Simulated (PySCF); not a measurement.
PySCF input (MN15/def2-TZVPD):

```python
from pyscf import gto, scf, dft

mol = gto.M(
    atom='''
    B    -0.00000000   -0.00000000   -0.19866434
    H     0.00000000    0.00000000    0.99332168
    ''',
    basis='def2-tzvpd',
    charge=0,
    spin=2,
    symmetry='C2v',
    verbose=4,
)

mf = dft.UKS(mol, xc='mn15').density_fit(auxbasis='def2-universal-jkfit')
mf.grids.level = 4
mf.conv_tol = 1e-9
mf.max_cycle = 100
mf.max_memory = 1500
mf.kernel()
if not mf.converged:
    mf = mf.newton()
    mf.kernel(mf.make_rdm1())
mf.analyze()
```

Output:

```
PySCF version 2.14.0

[INPUT] verbose = 4
[INPUT] num. atoms = 2
[INPUT] num. electrons = 6
[INPUT] charge = 0
[INPUT] spin (= nelec alpha-beta = 2S) = 2
[INPUT] symmetry C2v subgroup None
[INPUT] Mole.unit = angstrom
[INPUT] Symbol           X                Y                Z      unit          X                Y                Z       unit  Magmom
[INPUT]  1 B      0.000000000000   0.000000000000  -0.198664340000 AA    0.000000000000   0.000000000000  -0.375421193317 Bohr   0.0
[INPUT]  2 H      0.000000000000   0.000000000000   0.993321680000 AA    0.000000000000   0.000000000000   1.877105928793 Bohr   0.0

nuclear repulsion = 2.21972909933961
point group symmetry = Coov, use subgroup C2v
symmetry origin: [ 0.0000000e+00  0.0000000e+00 -6.2990871e-09]
symmetry axis x: [1. 0. 0.]
symmetry axis y: [0. 1. 0.]
symmetry axis z: [0. 0. 1.]
num. orbitals of irrep A1 = 22
num. orbitals of irrep A2 = 4
num. orbitals of irrep B1 = 10
num. orbitals of irrep B2 = 10
number of shells = 18
number of NR pGTOs = 63
number of NR cGTOs = 46
basis = def2-tzvpd
ecp = {}

******** <class 'pyscf.df.df_jk.DFSymAdaptedUKS'> ********
method = DFSymAdaptedUKS
initial guess = minao
damping factor = 0
level_shift factor = 0
DIIS = <class 'pyscf.scf.diis.CDIIS'>
diis_start_cycle = 1
diis_space = 8
diis_damp = 0
SCF conv_tol = 1e-09
SCF conv_tol_grad = None
SCF max_cycles = 100
direct_scf = False
number electrons alpha = 4  beta = 2
XC library pyscf.dft.libxc version 7.1.2
    S. Lehtola, C. Steigemann, M. J. T. Oliveira, and M. A. L. Marques,  SoftwareX 7, 1–5 (2018)
XC functionals = mn15
    H. S. Yu, X. He, S. L. Li, and D. G. Truhlar,  Chem. Sci. 7, 5032–5051 (2016)
    H. S. Yu, X. He, S. L. Li, and D. G. Truhlar,  Chem. Sci. 7, 5032–5051 (2016)
radial grids:
    Treutler-Ahlrichs [JCP 102, 346 (1995); DOI:10.1063/1.469408] (M4) radial grids

becke partition: Becke, JCP 88, 2547 (1988); DOI:10.1063/1.454033
pruning grids: <function nwchem_prune>
grids dens level: 4
symmetrized grids: C2v
atomic radii adjust function: <function treutler_atomic_radii_adjust>
small_rho_cutoff = 0
Freeze 0 electrons in irreps []
    6 free electrons in irreps A1 A2 B1 B2
Set gradient conv threshold to 3.16228e-05
tot grids = 43816
******** <class 'pyscf.df.df.DF'> ********
auxbasis = def2-universal-jkfit
init E= -25.1448294320684
alpha HOMO (B1) = -0.0712307367983334  LUMO (B2) = -0.0712307367983341
beta  HOMO (A1) = -0.544707418543158  LUMO (A1) = -0.20423157280252

WARN: HOMO -0.0712307367983334 >= LUMO -0.20423157280252

WARN: alpha-A1 HOMO -0.204231572802518 > system LUMO -0.20423157280252

WARN: alpha-B1 HOMO -0.0712307367983334 > system LUMO -0.20423157280252

WARN: beta-A1 LUMO -0.20423157280252 < system HOMO -0.0712307367983334

cycle= 1 E= -25.199821404297  delta_E= -0.055  |g|= 0.11  |ddm|= 0.746
alpha HOMO (B1) = -0.229235064273781  LUMO (B2) = -0.103858696616776
beta  HOMO (A1) = -0.510089098386215  LUMO (A1) = -0.130332427512792
  HOMO = -0.229235064274  LUMO = -0.130332427513  gap/eV = 2.69128
cycle= 2 E= -25.2137026106542  delta_E= -0.0139  |g|= 0.0423  |ddm|= 0.297
alpha HOMO (B1) = -0.207545443621984  LUMO (B2) = -0.0757022029867626
beta  HOMO (A1) = -0.482511277647077  LUMO (A1) = -0.0843555690640869
  HOMO = -0.207545443622  LUMO = -0.0843555690641  gap/eV = 3.35217
cycle= 3 E= -25.2155612110514  delta_E= -0.00186  |g|= 0.0142  |ddm|= 0.0693
alpha HOMO (B1) = -0.211425635458234  LUMO (B2) = -0.0787522453558251
beta  HOMO (A1) = -0.483520743571678  LUMO (A1) = -0.0767728329397652
  HOMO = -0.211425635458  LUMO = -0.0787522453558  gap/eV = 3.61023
cycle= 4 E= -25.2159524129766  delta_E= -0.000391  |g|= 0.00364  |ddm|= 0.0275
alpha HOMO (B1) = -0.210884911709259  LUMO (B2) = -0.0784781114739779
beta  HOMO (A1) = -0.484340632293293  LUMO (A1) = -0.0736348751062845
  HOMO = -0.210884911709  LUMO = -0.078478111474  gap/eV = 3.60297
cycle= 5 E= -25.215985795292  delta_E= -3.34e-05  |g|= 0.00142  |ddm|= 0.00738
alpha HOMO (B1) = -0.210983564749188  LUMO (B2) = -0.0788311690733309
beta  HOMO (A1) = -0.483982071673605  LUMO (A1) = -0.0724682890815469
  HOMO = -0.210983564749  LUMO = -0.0788311690733  gap/eV = 3.59605
cycle= 6 E= -25.2159887521813  delta_E= -2.96e-06  |g|= 0.000184  |ddm|= 0.00356
alpha HOMO (B1) = -0.210960902550535  LUMO (B2) = -0.0788412782637682
beta  HOMO (A1) = -0.48398222948075  LUMO (A1) = -0.0722660613202724
  HOMO = -0.210960902551  LUMO = -0.0788412782638  gap/eV = 3.59516
cycle= 7 E= -25.2159888117412  delta_E= -5.96e-08  |g|= 2.74e-05  |ddm|= 0.000604
alpha HOMO (B1) = -0.210964261033637  LUMO (B2) = -0.0788486806966158
beta  HOMO (A1) = -0.483980119283942  LUMO (A1) = -0.0722630049494182
  HOMO = -0.210964261034  LUMO = -0.0788486806966  gap/eV = 3.59505
cycle= 8 E= -25.2159888125443  delta_E= -8.03e-10  |g|= 3.9e-06  |ddm|= 0.000102
alpha HOMO (B1) = -0.210963699798087  LUMO (B2) = -0.0788484294353331
beta  HOMO (A1) = -0.483982651338847  LUMO (A1) = -0.0722639303521877
  HOMO = -0.210963699798  LUMO = -0.0788484294353  gap/eV = 3.59504
Extra cycle  E= -25.2159888125613  delta_E= -1.7e-11  |g|= 1.24e-06  |ddm|= 8.42e-06
converged SCF energy = -25.2159888125613  <S^2> = 2.0011534  2S+1 = 3.0007688
**** SCF Summaries ****
Total Energy =                         -25.215988812561328
Nuclear Repulsion Energy =               2.219729099339605
One-electron Energy =                  -37.322353841964429
Two-electron Energy =                    9.886635930063495
Two-electron Coulomb Energy =           14.162774805639925
DFT Exchange-Correlation Energy =       -4.276138875576430
HOMO-LUMO gap [eV] =                     3.595039620977559
Wave-function symmetry = B1
alpha occupancy for each irrep:     A1   A2   B1   B2
                                     3    0    1    0
beta  occupancy for each irrep:     A1   A2   B1   B2
                                     2    0    0    0
**** MO energy ****
alpha MO #1 (A1 #1), energy= -6.76990702279573 occ= 1
alpha MO #2 (A1 #2), energy= -0.532000889362379 occ= 1
alpha MO #3 (A1 #3), energy= -0.324829367650969 occ= 1
alpha MO #4 (B1 #1), energy= -0.210963699798087 occ= 1
alpha MO #5 (B2 #1), energy= -0.0788484294353331 occ= 0
alpha MO #6 (A1 #4), energy= 0.0442992298971188 occ= 0
alpha MO #7 (A1 #5), energy= 0.125185528871607 occ= 0
alpha MO #8 (A1 #6), energy= 0.132907939289543 occ= 0
alpha MO #9 (B1 #2), energy= 0.149909680111299 occ= 0
alpha MO #10 (A2 #1), energy= 0.159076636740797 occ= 0
alpha MO #11 (B2 #2), energy= 0.160823561720455 occ= 0
alpha MO #12 (B1 #3), energy= 0.162482354773984 occ= 0
alpha MO #13 (A1 #7), energy= 0.167992268225575 occ= 0
alpha MO #14 (B2 #3), energy= 0.186271447301318 occ= 0
alpha MO #15 (A1 #8), energy= 0.228908557380642 occ= 0
alpha MO #16 (A1 #9), energy= 0.282712429115678 occ= 0
alpha MO #17 (B1 #4), energy= 0.337227996179778 occ= 0
alpha MO #18 (B2 #4), energy= 0.338415044598288 occ= 0
alpha MO #19 (A1 #10), energy= 0.405716619968764 occ= 0
alpha MO #20 (A1 #11), energy= 0.516168484800804 occ= 0
alpha MO #21 (A2 #2), energy= 0.54226836966568 occ= 0
alpha MO #22 (A1 #12), energy= 0.548604179348851 occ= 0
alpha MO #23 (B1 #5), energy= 0.563049686806013 occ= 0
alpha MO #24 (B2 #5), energy= 0.569227648748799 occ= 0
alpha MO #25 (A1 #13), energy= 0.794710887533064 occ= 0
alpha MO #26 (B1 #6), energy= 0.8650739727067 occ= 0
alpha MO #27 (A1 #14), energy= 0.868417330498803 occ= 0
alpha MO #28 (B2 #6), energy= 0.917759152701687 occ= 0
alpha MO #29 (A1 #15), energy= 1.13222691321568 occ= 0
alpha MO #30 (B1 #7), energy= 1.5090999409445 occ= 0
alpha MO #31 (B2 #7), energy= 1.52266692355844 occ= 0
alpha MO #32 (A2 #3), energy= 1.61394311665679 occ= 0
alpha MO #33 (A1 #16), energy= 1.61813609102549 occ= 0
alpha MO #34 (B1 #8), energy= 1.61882074940117 occ= 0
alpha MO #35 (B2 #8), energy= 1.62386228649001 occ= 0
alpha MO #36 (A1 #17), energy= 1.70963389110779 occ= 0
alpha MO #37 (B1 #9), energy= 1.76631366760776 occ= 0
alpha MO #38 (A2 #4), energy= 1.7789065262485 occ= 0
alpha MO #39 (A1 #18), energy= 1.7975474206504 occ= 0
alpha MO #40 (B2 #9), energy= 1.80463949948553 occ= 0
alpha MO #41 (A1 #19), energy= 1.92051607652788 occ= 0
alpha MO #42 (B1 #10), energy= 2.29555559280395 occ= 0
alpha MO #43 (B2 #10), energy= 2.33059306978197 occ= 0
alpha MO #44 (A1 #20), energy= 2.78544622358773 occ= 0
alpha MO #45 (A1 #21), energy= 3.07217247020186 occ= 0
alpha MO #46 (A1 #22), energy= 13.1777238927802 occ= 0
beta  MO #1 (A1 #1), energy= -6.75580466131767 occ= 1
beta  MO #2 (A1 #2), energy= -0.483982651338847 occ= 1
beta  MO #3 (A1 #3), energy= -0.0722639303521877 occ= 0
beta  MO #4 (B2 #1), energy= -0.0339138312820963 occ= 0
beta  MO #5 (B1 #1), energy= 0.00981956381252678 occ= 0
beta  MO #6 (A1 #4), energy= 0.0629522666049436 occ= 0
beta  MO #7 (A1 #5), energy= 0.150657222986759 occ= 0
beta  MO #8 (A1 #6), energy= 0.188570072392436 occ= 0
beta  MO #9 (B2 #2), energy= 0.18869085913055 occ= 0
beta  MO #10 (B1 #2), energy= 0.206482274758699 occ= 0
beta  MO #11 (A2 #1), energy= 0.209410097890169 occ= 0
beta  MO #12 (A1 #7), energy= 0.211783007895765 occ= 0
beta  MO #13 (B2 #3), energy= 0.228920719687838 occ= 0
beta  MO #14 (B1 #3), energy= 0.263811151351392 occ= 0
beta  MO #15 (A1 #8), energy= 0.279874767745982 occ= 0
beta  MO #16 (A1 #9), energy= 0.32726220453662 occ= 0
beta  MO #17 (B2 #4), energy= 0.346670117482259 occ= 0
beta  MO #18 (B1 #4), energy= 0.358856311102029 occ= 0
beta  MO #19 (A1 #10), energy= 0.429757316815493 occ= 0
beta  MO #20 (A1 #11), energy= 0.552082303199748 occ= 0
beta  MO #21 (A1 #12), energy= 0.609902694592877 occ= 0
beta  MO #22 (A2 #2), energy= 0.613781430486397 occ= 0
beta  MO #23 (B2 #5), energy= 0.637504818029913 occ= 0
beta  MO #24 (B1 #5), energy= 0.667648911328931 occ= 0
beta  MO #25 (A1 #13), energy= 0.833484811212887 occ= 0
beta  MO #26 (B2 #6), energy= 0.941234371423169 occ= 0
beta  MO #27 (A1 #14), energy= 1.02175289185726 occ= 0
beta  MO #28 (B1 #6), energy= 1.02244419173491 occ= 0
beta  MO #29 (A1 #15), energy= 1.15957324836081 occ= 0
beta  MO #30 (B2 #7), energy= 1.51615484130977 occ= 0
beta  MO #31 (B1 #7), energy= 1.55427192301619 occ= 0
beta  MO #32 (A1 #16), energy= 1.76589946281549 occ= 0
beta  MO #33 (A2 #3), energy= 1.82413092665423 occ= 0
beta  MO #34 (A1 #17), energy= 1.84162388293196 occ= 0
beta  MO #35 (B2 #8), energy= 1.85744462577646 occ= 0
beta  MO #36 (B1 #8), energy= 1.86379335178386 occ= 0
beta  MO #37 (A1 #18), energy= 2.00951138804142 occ= 0
beta  MO #38 (B2 #9), energy= 2.02438733017925 occ= 0
beta  MO #39 (A2 #4), energy= 2.04313314268796 occ= 0
beta  MO #40 (B1 #9), energy= 2.09718946898646 occ= 0
beta  MO #41 (A1 #19), energy= 2.20930168861765 occ= 0
beta  MO #42 (B2 #10), energy= 2.40813786007554 occ= 0
beta  MO #43 (B1 #10), energy= 2.48089059459436 occ= 0
beta  MO #44 (A1 #20), energy= 2.76869446608743 occ= 0
beta  MO #45 (A1 #21), energy= 2.99676041101024 occ= 0
beta  MO #46 (A1 #22), energy= 13.2572874857043 occ= 0
 ** Mulliken pop alpha/beta on meta-lowdin orthogonal AOs **
 ** Mulliken pop       alpha | beta **
pop of  0 B 1s        0.99986 | 0.99966
pop of  0 B 2s        0.83514 | 0.40549
pop of  0 B 3s        0.00373 | 0.00084
pop of  0 B 4s        0.00026 | 0.00003
pop of  0 B 5s        0.00011 | 0.00001
pop of  0 B 6s        0.00001 | 0.00000
pop of  0 B 2px       0.99086 | 0.00000
pop of  0 B 2py       0.00000 | 0.00000
pop of  0 B 2pz       0.66378 | 0.12906
pop of  0 B 3px       0.00468 | 0.00000
pop of  0 B 3py       0.00000 | 0.00000
pop of  0 B 3pz       0.00338 | 0.00300
pop of  0 B 4px       0.00219 | 0.00000
pop of  0 B 4py       0.00000 | 0.00000
pop of  0 B 4pz       0.00032 | 0.00001
pop of  0 B 3dxy      0.00000 | 0.00000
pop of  0 B 3dyz      0.00000 | 0.00000
pop of  0 B 3dz^2     0.00155 | 0.00091
pop of  0 B 3dxz      0.00004 | 0.00000
pop of  0 B 3dx2-y2    0.00004 | 0.00039
pop of  0 B 4dxy      0.00000 | 0.00000
pop of  0 B 4dyz      0.00000 | 0.00000
pop of  0 B 4dz^2     0.00011 | 0.00019
pop of  0 B 4dxz      0.00008 | 0.00000
pop of  0 B 4dx2-y2    0.00001 | 0.00000
pop of  0 B 5dxy      0.00000 | 0.00000
pop of  0 B 5dyz      0.00000 | 0.00000
pop of  0 B 5dz^2     0.00006 | 0.00000
pop of  0 B 5dxz      0.00002 | 0.00000
pop of  0 B 5dx2-y2    0.00005 | 0.00000
pop of  0 B 4f-3      0.00000 | 0.00000
pop of  0 B 4f-2      0.00000 | 0.00000
pop of  0 B 4f-1      0.00000 | 0.00000
pop of  0 B 4f+0      0.00013 | 0.00025
pop of  0 B 4f+1      0.00004 | 0.00000
pop of  0 B 4f+2      0.00002 | 0.00002
pop of  0 B 4f+3      0.00001 | 0.00000
pop of  1 H 1s        0.48664 | 0.45655
pop of  1 H 2s        0.00312 | 0.00137
pop of  1 H 3s        0.00078 | 0.00094
pop of  1 H 2px       0.00129 | 0.00000
pop of  1 H 2py       0.00000 | 0.00000
pop of  1 H 2pz       0.00074 | 0.00127
pop of  1 H 3px       0.00078 | 0.00000
pop of  1 H 3py       0.00000 | 0.00000
pop of  1 H 3pz       0.00016 | 0.00001
In total             4.00000 | 2.00000
 ** Mulliken atomic charges   ( Nelec_alpha | Nelec_beta ) **
charge of  0B =     -0.04634  (     3.50648      1.53986 )
charge of  1H =      0.04634  (     0.49352      0.46014 )
Dipole moment(X, Y, Z, Debye):  0.00000,  0.00000,  0.14404
```
